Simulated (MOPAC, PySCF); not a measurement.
C2S3, SMILES `S=c1sc1=S`, neutral singlet in the gas phase. 

Cartesian coordinates (Å):
SMILES: S=c1sc1=S
```xyz
5

S     -2.0336    -0.9127    -0.1759
C     -0.7004    -0.0436    -0.2414
S     -0.0765     1.6295    -0.4406
C      0.7011     0.0279    -0.1983
S      2.1093    -0.7011    -0.0483
```
Charge 0, multiplicity 1.

All levels are single points at this geometry (B3LYP-D3(BJ)/def2-TZVP); Pople sets use spherical d functions. Orbital energies aren't observables, and empty levels follow the basis.

```json
[
 {"level": "ωB97X-D3(BJ)/def2-TZVP in PySCF", "HOMO (eV)": "-9.31", "LUMO (eV)": "-2.10", "gap (eV)": "7.21", "dipole (D)": "1.26", "vertical IE, Delta-SCF (eV)": "9.32"},
 {"level": "B3LYP/3-21G in PySCF", "HOMO (eV)": "-6.82", "LUMO (eV)": "-4.09", "gap (eV)": "2.73", "dipole (D)": "1.14", "vertical IE, Delta-SCF (eV)": "–"},
 {"level": "M06-2X/6-31G* in PySCF", "HOMO (eV)": "-8.06", "LUMO (eV)": "-3.14", "gap (eV)": "4.91", "dipole (D)": "1.18", "vertical IE, Delta-SCF (eV)": "–"},
 {"level": "PBE/6-31G* in PySCF", "HOMO (eV)": "-5.82", "LUMO (eV)": "-4.54", "gap (eV)": "1.28", "dipole (D)": "1.24", "vertical IE, Delta-SCF (eV)": "8.61"},
 {"level": "SVWN5/6-31G* in PySCF", "HOMO (eV)": "-5.92", "LUMO (eV)": "-4.67", "gap (eV)": "1.25", "dipole (D)": "1.23", "vertical IE, Delta-SCF (eV)": "8.75"},
 {"level": "HF/3-21G in PySCF", "HOMO (eV)": "-9.78", "LUMO (eV)": "-1.17", "gap (eV)": "8.61", "dipole (D)": "0.97", "vertical IE, Delta-SCF (eV)": "–"},
 {"level": "HF/STO-3G in PySCF", "HOMO (eV)": "-5.92", "LUMO (eV)": "3.45", "gap (eV)": "9.37", "dipole (D)": "0.59", "vertical IE, Delta-SCF (eV)": "–"},
 {"level": "PM6 in MOPAC", "HOMO (eV)": "-9.08", "LUMO (eV)": "-2.62", "gap (eV)": "6.46", "dipole (D)": "0.28", "vertical IE, Delta-SCF (eV)": "–"},
 {"level": "PM7 in MOPAC", "HOMO (eV)": "-8.88", "LUMO (eV)": "-2.65", "gap (eV)": "6.23", "dipole (D)": "0.30", "vertical IE, Delta-SCF (eV)": "–"}
]
```
